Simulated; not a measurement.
A small benchmark: atomisation enthalpy at 298 K

10 molecules holding an element from Na to Cl; the atomisation enthalpy at 298 K in kJ/mol, computed less measured. Shapes, held fixed at every level: PBE0-D4/def2-TZVP. Flexible molecules stand in one conformer, not always the lowest. Thermal terms are harmonic and unscaled (PBE0-D4/def2-TZVP); the spin-orbit lowering of the free atoms is taken from their spectra. Programs: an electronic-structure code. Measured values: Active Thermochemical Tables, CRC Handbook of Chemistry and Physics, NIST-JANAF tables.

Levels: A = PBE-D4/def2-TZVPP; B = wB97X-V/def2-TZVPP; C = CCSD/def2-TZVPP.

```
                           molecule  from tabulated heats     A    B     C
                     Cl2 (chlorine)                   243   +27   -5   -45
          C2H3ClO (acetyl chloride)                  2700  +111    0  -142
  Si(CH3)F3 (methyltrifluorosilane)                  3292   +60  +30   -88
               S8 (cyclooctasulfur)                  2115  +266  +28  -336
           C2H6S (dimethyl sulfide)                  3056   +49   +7  -116
      C3H6Cl2 (1,3-dichloropropane)                  3860   +86    0  -166
           C3H7Cl (1-chloropropane)                  3930   +69   +1  -142
     C4H10S (methyl propyl sulfide)                  5407   +93   +8  -200
C4H9ClO (2-chloroethyl ethyl ether)                  5501   +89  -28  -251
        C4H10OS (diethyl sulfoxide)                  5779  +126   -8  -264
```

Which level does best on this set, which worst, and which err to one side?


| level | kind | mean error | mean absolute error | worst case |
| --- | --- | --- | --- | --- |
| PBE-D4/def2-TZVPP | GGA | +97.6 | 97.6 | S8 |
| wB97X-V/def2-TZVPP | range-separated hybrid | +3.3 | 11.5 | Si(CH3)F3 |
| CCSD/def2-TZVPP | coupled cluster or CI | -175.0 | 175.0 | S8 |

On this set wB97X-V/def2-TZVPP has the smallest mean absolute error and CCSD/def2-TZVPP the largest. PBE-D4/def2-TZVPP is too high in 10 of 10; CCSD/def2-TZVPP is too low in 10 of 10. The heats of C3H6Cl2, C3H7Cl come from older tables and can be uncertain by 10 kJ/mol or more. The tabulated values of Si(CH3)F3, C4H9ClO are in doubt (older tables, estimates, or at odds with other calculations) and kept here. Over the 8 molecules whose values aren't doubted the mean absolute errors are A 103.4; B 7.1; C 176.4. Correlated wave functions converge slowly with the basis. CCSD also lacks the triples, which bind further. The set is small.

Timing: 40 timed runs behind this (inputs of 2 to 16 atoms) needed 0.86 s to 7.6 min of wall time each (median 11 s), on 2 to 4 threads of various AMD EPYC, Arm Neoverse and Intel Xeon processors (where recorded), plus one NVIDIA H100 GPU for 12 of the runs. For example: PBE-D4/def2-TZVPP single point (10 runs), 0.86 to 15 s each on 2 to 4 threads, plus one NVIDIA H100 GPU for 3 of the runs; wB97X-V/def2-TZVPP single point (10 runs), 1.8 to 15 s each on 2 to 4 threads, plus one NVIDIA H100 GPU for 3 of the runs; PBE0-D4/def2-TZVP vibrational analysis (10 runs), 4.2 s to 4.7 min each on 2 to 4 threads, plus one NVIDIA H100 GPU for 3 of the runs. Each time covers all that its run computed. Some hosts and some GPUs were shared, so the times are rough. The program was a development build.
